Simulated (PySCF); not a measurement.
Isomers of C4H5ClOSi.

All values: PBE0/6-31G (PySCF) at PBE0-D3(BJ)/def2-SVP geometries, gas phase, one conformer each.

(1) Rank by dipole moment, lowest first.
A. `[O:1]=[C:2]=[C:3]([Cl:4])/[CH:5]=[CH:6]/[SiH3:7]` with C2–C3–C5–C6 -179°
B. `[O:1]=[C:2]1[CH:3]=[CH:4][Si@@H:5]([Cl:6])[CH2:7]1` with O1–C2–C3–C4 -170°, C3–C4–Si5–Cl6 -124°, C4–Si5–C7–C2 11°, O1–C2–C7–Si5 166°
C. `[Cl:1][Si@H:2]1[CH:3]=[CH:4][CH:5]=[CH:6][O:7]1` with Cl1–Si2–C3–C4 107°, C3–C4–C5–C6 4°, C5–C6–O7–Si2 -10°, Cl1–Si2–O7–C6 -106°
D. `[CH2:1]=[C:2]([SiH3:3])[C:4]([Cl:5])=[C:6]=[O:7]` with C1–C2–C4–Cl5 -1°
E. `O=C1[SiH2]CC=C1Cl`

(2) Rank by the highest IAO charge on any atom, highest value first.
A. `[Cl:1][Si@H:2]1[CH:3]=[CH:4][CH:5]=[CH:6][O:7]1` with Cl1–Si2–C3–C4 107°, C3–C4–C5–C6 4°, C5–C6–O7–Si2 -10°, Cl1–Si2–O7–C6 -106°
B. `[CH2:1]=[C:2]([SiH3:3])[C:4]([Cl:5])=[C:6]=[O:7]` with C1–C2–C4–Cl5 -1°
C. `O=C1[SiH2]CC=C1Cl`
D. `[O:1]=[C:2]1[CH:3]=[CH:4][Si@@H:5]([Cl:6])[CH2:7]1` with O1–C2–C3–C4 -170°, C3–C4–Si5–Cl6 -124°, C4–Si5–C7–C2 11°, O1–C2–C7–Si5 166°

(3) Rank by the highest Hirshfeld charge on any atom, highest value first.
A. `[O:1]=[C:2]=[C:3]([Cl:4])/[CH:5]=[CH:6]/[SiH3:7]` with C2–C3–C5–C6 -179°
B. `[Cl:1][Si@H:2]1[CH:3]=[CH:4][CH:5]=[CH:6][O:7]1` with Cl1–Si2–C3–C4 107°, C3–C4–C5–C6 4°, C5–C6–O7–Si2 -10°, Cl1–Si2–O7–C6 -106°
C. `[O:1]=[C:2]1[CH:3]=[CH:4][Si@@H:5]([Cl:6])[CH2:7]1` with O1–C2–C3–C4 -170°, C3–C4–Si5–Cl6 -124°, C4–Si5–C7–C2 11°, O1–C2–C7–Si5 166°
D. `O=C1[SiH2]CC=C1Cl`

## Answers

(1) A (0.46 D), D (1.38 D), B (1.84 D), C (3.39 D), E (4.74 D).

(2) A (+0.965 e), D (+0.796 e), C (+0.560 e), B (+0.443 e).

(3) B (+0.412 e), C (+0.345 e), D (+0.306 e), A (+0.280 e).

All values together:

```csv
SMILES,μ (D),HOMO (eV),LUMO (eV),lowest IAO charge (e),highest IAO charge (e),lowest Hirshfeld charge (e),highest Hirshfeld charge (e)
O=C1[SiH2]CC=C1Cl,4.74,-6.94,-1.93,-0.534 (C),+0.560 (Si),-0.217 (O),+0.306 (Si)
O=C1C=C[Si@@H](Cl)C1,1.84,-7.50,-2.07,-0.600 (C),+0.796 (Si),-0.236 (O),+0.345 (Si)
O=C=C(Cl)/C=C/[SiH3],0.46,-6.46,-2.29,-0.424 (C),+0.456 (Si),-0.153 (C),+0.280 (Si)
C=C([SiH3])C(Cl)=C=O,1.38,-6.41,-2.21,-0.314 (C),+0.443 (Si),-0.109 (O),+0.277 (Si)
Cl[Si@H]1C=CC=CO1,3.39,-6.68,-1.26,-0.505 (O),+0.965 (Si),-0.208 (O),+0.412 (Si)
```

Conformers: `[O:1]=[C:2]1[CH:3]=[CH:4][Si@@H:5]([Cl:6])[CH2:7]1` with O1–C2–C3–C4 -170°, C3–C4–Si5–Cl6 -124°, C4–Si5–C7–C2 11°, O1–C2–C7–Si5 166°; `[O:1]=[C:2]=[C:3]([Cl:4])/[CH:5]=[CH:6]/[SiH3:7]` with C2–C3–C5–C6 -179°; `[CH2:1]=[C:2]([SiH3:3])[C:4]([Cl:5])=[C:6]=[O:7]` with C1–C2–C4–Cl5 -1°; `[Cl:1][Si@H:2]1[CH:3]=[CH:4][CH:5]=[CH:6][O:7]1` with Cl1–Si2–C3–C4 107°, C3–C4–C5–C6 4°, C5–C6–O7–Si2 -10°, Cl1–Si2–O7–C6 -106°.

Time and hardware: 5 timed runs behind this (PBE0/6-31G NMR shielding; inputs of 12 atoms) needed 7.2 to 10 s of wall time each (median 9.2 s), on one thread of Arm Neoverse V1 or Intel Xeon 6975P-C. The hosts were shared, so the times are rough.
